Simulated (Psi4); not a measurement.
C$_{4}$NiO$_{4}$, quintet, at a GFN2-xTB geometry of the parent state (such geometries of metal compounds can be far from the true shape) (another spin typed on purpose, not shown lowest); CAM-B3LYP/def2-SVP run with Psi4.

Here is a job for Psi4.
```
memory 2 GB

molecule mol {
0 5
Ni   -0.000036   -0.007737    0.019609
O     1.939237    1.490328   -1.618852
C     1.192848    0.915000   -0.991112
O     1.443173   -1.426183    2.163261
C     0.885472   -0.880792    1.342485
O    -1.421998   -1.962631   -1.668037
C    -0.875479   -1.212073   -1.019873
O    -1.947519    1.869104    1.192875
C    -1.199273    1.147447    0.744024
}

set {
  basis def2-svp
  reference uks
}

energy('cam-b3lyp')
print_variables()
```

What the program printed (banner, timings and long lists left out):

```
   => Loading Basis Set <=

    Name: DEF2-SVP
    Role: ORBITAL
    Keyword: BASIS

         ---------------------------------------------------------
                                   SCF
               by Justin Turney, Rob Parrish, Andy Simmonett
                          and Daniel G. A. Smith
                              UKS Reference
         ---------------------------------------------------------

  ==> Geometry <==

    Molecular point group: c1
    Full point group: C1

    Geometry (in Angstrom), charge = 0, multiplicity = 5:

       Center              X                  Y                   Z               Mass
    ------------   -----------------  -----------------  -----------------  -----------------
         NI          -0.001489389992    -0.000184845576     0.001070660445    57.935342410000
         O            1.937783610008     1.497880154424    -1.637390339555    15.994914619570
         C            1.191394610008     0.922552154424    -1.009650339555    12.000000000000
         O            1.441719610008    -1.418630845576     2.144722660445    15.994914619570
         C            0.884018610008    -0.873239845576     1.323946660445    12.000000000000
         O           -1.423451389992    -1.955078845576    -1.686575339555    15.994914619570
         C           -0.876932389992    -1.204520845576    -1.038411339555    12.000000000000
         O           -1.948972389992     1.876656154424     1.174336660445    15.994914619570
         C           -1.200726389992     1.154999154424     0.725485660445    12.000000000000

  Running in c1 symmetry.

  Rotational constants: A =      0.03551  B =      0.03542  C =      0.03528 [cm^-1]
  Rotational constants: A =   1064.66471  B =   1061.71889  C =   1057.56468 [MHz]
  Nuclear repulsion =  604.457369767960927

  Charge       = 0
  Multiplicity = 5
  Electrons    = 84
  Nalpha       = 44
  Nbeta        = 40

  ==> Algorithm <==

  SCF Algorithm Type is DF.
  DIIS enabled.
  MOM disabled.
  Fractional occupation disabled.
  Guess Type is SAD.
  Energy threshold   = 1.00e-06
  Density threshold  = 1.00e-06
  Integral threshold = 1.00e-12

  ==> Primary Basis <==

  Basis Set: DEF2-SVP
    Blend: DEF2-SVP
    Number of shells: 59
    Number of basis functions: 143
    Number of Cartesian functions: 156
    Spherical Harmonics?: true
    Max angular momentum: 3

  ==> DFT Potential <==

   => LibXC <=

    Version 7.1.2
    S. Lehtola, C. Steigemann, M. J. T. Oliveira, and M. A. L. Marques,  SoftwareX 7, 1–5 (2018) (10.1016/j.softx.2017.11.002)

   => Composite Functional: CAM-B3LYP <=

    CAM-B3LYP Hyb-GGA Exchange-Correlation Functional

    T. Yanai, D. P. Tew, and N. C. Handy,  Chem. Phys. Lett. 393, 51 (2004) (10.1016/j.cplett.2004.06.011)

    Deriv               =              1
    GGA                 =           TRUE
    Meta                =          FALSE

    Exchange Hybrid     =           TRUE
    MP2 Hybrid          =          FALSE

   => Exchange Functionals <=

    0.3500         Becke 88 [omega = 0.3300]
    0.4600   Short-range recipe for B88 functional - erf [omega = 0.3300]

   => Exact (HF) Exchange <=

    0.4600            HF,LR [omega = 0.3300]
    0.1900               HF

   => Correlation Functionals <=

    0.1900   Vosko, Wilk & Nusair (VWN5)
    0.8100   Lee, Yang & Parr

   => LibXC Density Thresholds  <==

    XC_HYB_GGA_XC_CAM_B3LYP:  1.00E-14

   => Molecular Quadrature <=

    Radial Scheme          =       TREUTLER
    Pruning Scheme         =           NONE
    Nuclear Scheme         =       TREUTLER

    Blocking Scheme        =         OCTREE
    BS radius alpha        =              1
    Pruning alpha          =              1
    Radial Points          =             75
    Spherical Points       =            302
    Total Points           =         194865
    Total Blocks           =           1501
    Max Points             =            256
    Max Functions          =            128
    Weights Tolerance      =       1.00E-15

   => Loading Basis Set <=

    Name: (DEF2-SVP AUX)
    Role: JKFIT
    Keyword: DF_BASIS_SCF

  ==> Integral Setup <==

  SCF_SUBTYPE=INCORE selected. In-core MEM_DF algorithm will be used.
  Using in-core AOs.

  ==> MemDFJK: Density-Fitted J/K Matrices <==

    J tasked:                   Yes
    K tasked:                   Yes
    wK tasked:                  Yes
    Omega:                3.300E-01
    Algorithm:                 Core
    Schwarz Cutoff:           1E-12
    Mask sparsity (%):       9.7120
    Fitting Condition:        1E-10

   => Auxiliary Basis Set <=

  Basis Set: (DEF2-SVP AUX)
    Blend: DEF2-UNIVERSAL-JKFIT
    Number of shells: 258
    Number of basis functions: 872
    Number of Cartesian functions: 1105
    Spherical Harmonics?: true
    Max angular momentum: 6

  Minimum eigenvalue in the overlap matrix is 1.8804761629E-03.
  Reciprocal condition number of the overlap matrix is 4.0238972010E-04.
    Using symmetric orthogonalization.

  ==> Pre-Iterations <==

  SCF Guess: Superposition of Atomic Densities via on-the-fly atomic UHF (no occupation information).

   -------------------------
    Irrep   Nso     Nmo
   -------------------------
     A        143     143
   -------------------------
    Total     143     143
   -------------------------

  ==> Iterations <==

                           Total Energy        Delta E     RMS |[F,P]|

   @DF-UKS iter SAD: -1958.61266828940120   -1.95861e+03   0.00000e+00
   @DF-UKS iter   1: -1955.98383902373280    2.62883e+00   2.30735e-02 DIIS/ADIIS
   @DF-UKS iter   2: -1926.61591151954349    2.93679e+01   6.06979e-02 DIIS/ADIIS
   @DF-UKS iter   3: -1950.93403193786889   -2.43181e+01   3.85618e-02 DIIS/ADIIS
   @DF-UKS iter   4: -1960.62291984584408   -9.68889e+00   4.75012e-03 DIIS/ADIIS
   @DF-UKS iter   5: -1960.61081720310744    1.21026e-02   4.73528e-03 DIIS/ADIIS
   @DF-UKS iter   6: -1960.73604119836796   -1.25224e-01   2.74010e-03 DIIS/ADIIS
   @DF-UKS iter   7: -1960.78057506908613   -4.45339e-02   9.08226e-04 DIIS/ADIIS
   @DF-UKS iter   8: -1960.78611227550800   -5.53721e-03   4.37117e-04 DIIS/ADIIS
   @DF-UKS iter   9: -1960.78797303661622   -1.86076e-03   9.85177e-05 DIIS
   @DF-UKS iter  10: -1960.78831756868863   -3.44532e-04   6.55281e-05 DIIS
   @DF-UKS iter  11: -1960.78861361287431   -2.96044e-04   5.30006e-05 DIIS
   @DF-UKS iter  12: -1960.78895433414277   -3.40721e-04   3.17568e-05 DIIS
   @DF-UKS iter  13: -1960.78911061761573   -1.56283e-04   2.64934e-05 DIIS
   @DF-UKS iter  14: -1960.78919216504073   -8.15474e-05   2.16869e-05 DIIS
   @DF-UKS iter  15: -1960.78936092294998   -1.68758e-04   1.98857e-05 DIIS
   @DF-UKS iter  16: -1960.78953005069252   -1.69128e-04   1.55959e-05 DIIS
   @DF-UKS iter  17: -1960.78966617290780   -1.36122e-04   1.31745e-05 DIIS
   @DF-UKS iter  18: -1960.78972276814875   -5.65952e-05   1.08738e-05 DIIS
   @DF-UKS iter  19: -1960.78976356649559   -4.07983e-05   8.25321e-06 DIIS
   @DF-UKS iter  20: -1960.78979436336886   -3.07969e-05   7.05916e-06 DIIS
   @DF-UKS iter  21: -1960.78980658352043   -1.22202e-05   6.23327e-06 DIIS
   @DF-UKS iter  22: -1960.78981690744195   -1.03239e-05   5.92448e-06 DIIS
   @DF-UKS iter  23: -1960.78983062061661   -1.37132e-05   5.43054e-06 DIIS
   @DF-UKS iter  24: -1960.78983999788034   -9.37726e-06   5.06123e-06 DIIS
   @DF-UKS iter  25: -1960.78985952021435   -1.95223e-05   4.86179e-06 DIIS
   @DF-UKS iter  26: -1960.78987330648306   -1.37863e-05   4.09801e-06 DIIS
   @DF-UKS iter  27: -1960.78988977289146   -1.64664e-05   3.02027e-06 DIIS
   @DF-UKS iter  28: -1960.78989664111714   -6.86823e-06   2.68917e-06 DIIS
   @DF-UKS iter  29: -1960.78989985709632   -3.21598e-06   2.15360e-06 DIIS
   @DF-UKS iter  30: -1960.78990305460457   -3.19751e-06   1.75834e-06 DIIS
   @DF-UKS iter  31: -1960.78990421502090   -1.16042e-06   1.61166e-06 DIIS
   @DF-UKS iter  32: -1960.78990551836023   -1.30334e-06   1.36258e-06 DIIS
   @DF-UKS iter  33: -1960.78990661728199   -1.09892e-06   1.38650e-06 DIIS
   @DF-UKS iter  34: -1960.78990722006438   -6.02782e-07   1.30036e-06 DIIS
   @DF-UKS iter  35: -1960.78990756522921   -3.45165e-07   1.25368e-06 DIIS
   @DF-UKS iter  36: -1960.78990781229845   -2.47069e-07   1.21851e-06 DIIS
   @DF-UKS iter  37: -1960.78990820909507   -3.96797e-07   1.26133e-06 DIIS
   @DF-UKS iter  38: -1960.78990990145189   -1.69236e-06   1.30116e-06 DIIS
   @DF-UKS iter  39: -1960.78991040498840   -5.03537e-07   1.26408e-06 DIIS
   @DF-UKS iter  40: -1960.78991166934384   -1.26436e-06   1.26790e-06 DIIS
   @DF-UKS iter  41: -1960.78991275597969   -1.08664e-06   1.21480e-06 DIIS
   @DF-UKS iter  42: -1960.78991446866689   -1.71269e-06   1.06826e-06 DIIS
   @DF-UKS iter  43: -1960.78991608101569   -1.61235e-06   9.62858e-07 DIIS
   @DF-UKS iter  44: -1960.78991816933626   -2.08832e-06   8.49555e-07 DIIS
   @DF-UKS iter  45: -1960.78991883470212   -6.65366e-07   6.93044e-07 DIIS
  Energy and wave function converged.

  ==> Post-Iterations <==

   Electrons on quadrature grid:
      Nalpha   =   44.0000004488 ; deviation = 4.488e-07
      Nbeta    =   40.0000007246 ; deviation = 7.246e-07
      Ntotal   =   84.0000011734 ; deviation = 1.173e-06

   @Spin Contamination Metric:   9.555349138E-03
   @S^2 Expected:                6.000000000E+00
   @S^2 Observed:                6.009555349E+00
   @S   Expected:                2.000000000E+00
   @S   Observed:                2.000000000E+00

    Orbital Energies [Eh]
    ---------------------

    Alpha Occupied:

[...]
    Alpha Virtual:

[...]
    Beta Occupied:

[...]
      40A     -0.387288

    Beta Virtual:

[...]
     143A      5.630835

    Final Occupation by Irrep:
              A
    DOCC [    40 ]
    SOCC [     4 ]
    NA   [    44 ]
    NB   [    40 ]

  @DF-UKS Final Energy: -1960.78991883470212

   => Energetics <=

    Nuclear Repulsion Energy =            604.4573697679609268
    One-Electron Energy =               -3912.2867300340822112
    Two-Electron Energy =                1437.3418033159521201
    DFT Exchange-Correlation Energy =     -90.3023618845328002
    Empirical Dispersion Energy =           0.0000000000000000
    VV10 Nonlocal Energy =                  0.0000000000000000
    Total Energy =                      -1960.7899188347021209

  UHF NO Occupations:
  HONO-2 :   42  A 1.0000000
  HONO-1 :   43  A 1.0000000
  HONO-0 :   44  A 1.0000000
  LUNO+0 :   45  A 0.0017548
  LUNO+1 :   46  A 0.0007116
  LUNO+2 :   47  A 0.0005691
  LUNO+3 :   48  A 0.0003376

Computation Completed

Properties will be evaluated at   0.000000,   0.000000,   0.000000 [a0]

Properties computed using the SCF density matrix

 Multipole Moments:

 ------------------------------------------------------------------------------------
     Multipole            Electronic (a.u.)      Nuclear  (a.u.)        Total (a.u.)
 ------------------------------------------------------------------------------------

 L = 1.  Multiply by 2.5417464519 to convert [e a0] to [Debye]
 Dipole X            :          0.3367422            0.0027576            0.3394998
 Dipole Y            :          0.2653322            0.0003420            0.2656742
 Dipole Z            :         -0.1072243           -0.0019814           -0.1092057
 Magnitude           :                                                    0.4447120

 ------------------------------------------------------------------------------------

  Variable Map:
  ----------------------------------------------------------------------------
[...]
  Array Variable Map:
  ----------------------------------------------------------------------------
[...]
[...]
```
